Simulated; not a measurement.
Consider the ligand exchange at the Si–N bond: `C[SiH](F)N[SiH](Cl)Cl` + `O[SiH](O)S` → `C[SiH](F)S[SiH](O)O` + `N[SiH](Cl)Cl`.

Calculated with an electronic-structure code (gas phase, PBE0-D4/def2-TZVP geometries, no zero-point term in ΔE). CBS: MP2 limit from def2 TZ/QZ plus the TZ coupled-cluster correction, frozen cores. Functionals use def2-TZVPP. Each species was taken in one conformer, which may not be the lowest.

`C[SiH](F)N[SiH](Cl)Cl`:

Cartesian coordinates in Å:
```
C -1.739 0.193 -0.490
Si -0.797 -0.055 1.081
F -1.196 -1.482 1.688
N 0.899 0.004 0.776
Si 1.734 -0.181 -0.695
Cl 3.664 -0.700 -0.279
Cl 1.776 1.549 -1.794
H -2.812 0.140 -0.296
H -1.516 1.168 -0.929
H -1.496 -0.578 -1.226
H -1.112 0.931 2.140
H 1.485 0.212 1.573
H 1.111 -1.203 -1.550
```

`O[SiH](O)S`:

Z-matrix (Å, degrees):
```
Si
O 1 1.629
S 1 2.137 2 115.3
O 1 1.641 2 106.1 3 -122.0
H 1 1.476 2 107.0 3 115.4
H 2 0.959 1 117.6 3 88.8
H 3 1.345 1 94.4 2 -64.7
H 4 0.959 1 116.5 2 161.4
```

`C[SiH](F)S[SiH](O)O`:

```xyz
14

C     1.448    1.351   -1.970
Si    0.111    0.688   -0.880
F    -0.324    1.840    0.165
S     0.870   -0.966    0.210
Si   -0.907   -1.537    1.280
O    -0.405   -2.198    2.685
O    -1.907   -0.257    1.424
H     1.101    2.245   -2.495
H     1.733    0.603   -2.714
H     2.333    1.611   -1.386
H    -1.122    0.332   -1.615
H    -1.672   -2.589    0.597
H     0.281   -1.749    3.183
H    -1.541    0.626    1.515
```

`N[SiH](Cl)Cl`:

```xyz
7

N    -0.912    0.402   -0.495
Si    0.542   -0.030    0.255
Cl    0.201   -0.091    2.266
Cl    1.287   -1.869   -0.284
H    -1.783   -0.007   -0.198
H    -0.924    0.642   -1.473
H     1.589    0.953   -0.070
```

```
                species  PBE-D4 energy (Eh)
`C[SiH](F)N[SiH](Cl)Cl`         -1695.20262
           `O[SiH](O)S`          -840.28881
  `C[SiH](F)S[SiH](O)O`         -1269.43193
         `N[SiH](Cl)Cl`         -1266.06524
```

(1) Work out ΔE.

Largest T1 diagnostic among the species: 0.012.

## Answers

(1) ΔE = (-1269.43193) + (-1266.06524) − (-1695.20262) − (-840.28881) = -0.00574 Eh = -15.1 kJ/mol. CCSD(T)/CBS gives -3.9 kJ/mol.

In def2-TZVPP, CCSD(T) changes the Hartree–Fock value by −7.4 kJ/mol (the triples alone add −2.7 kJ/mol) and MP2 changes it by −11.4 kJ/mol. From PBE to PBE0 (25 % exact exchange), in def2-TZVPP and without D4, ΔE moves by +3.3 kJ/mol.

Wall times of runs on species here (7 to 14 atoms): PBE0-D4/def2-TZVPP single point (4 runs), 2.8 to 8 s each on 2 threads, plus one NVIDIA H100 GPU for 2 of the runs; PBE-D4/def2-TZVPP single point (4 runs), 2.3 to 12 s each on 2 threads, plus one NVIDIA H100 GPU for 2 of the runs; CCSD(T)/def2-TZVPP single point (4 runs), 4.2 to 77 s each on 2 threads, plus one NVIDIA H100 GPU for 3 of the runs; PBE0-D4/def2-TZVP relaxation (4 runs), 29 to 83 s each on 2 threads, plus one NVIDIA H100 GPU for 2 of the runs; PBE0-D4/def2-TZVP vibrational analysis (2 runs), 90 s to 1.8 min each on 2 threads. They ran on AMD EPYC 7R13 or Arm Neoverse V1. The hosts and some GPUs were shared with other jobs. The program was a development build.
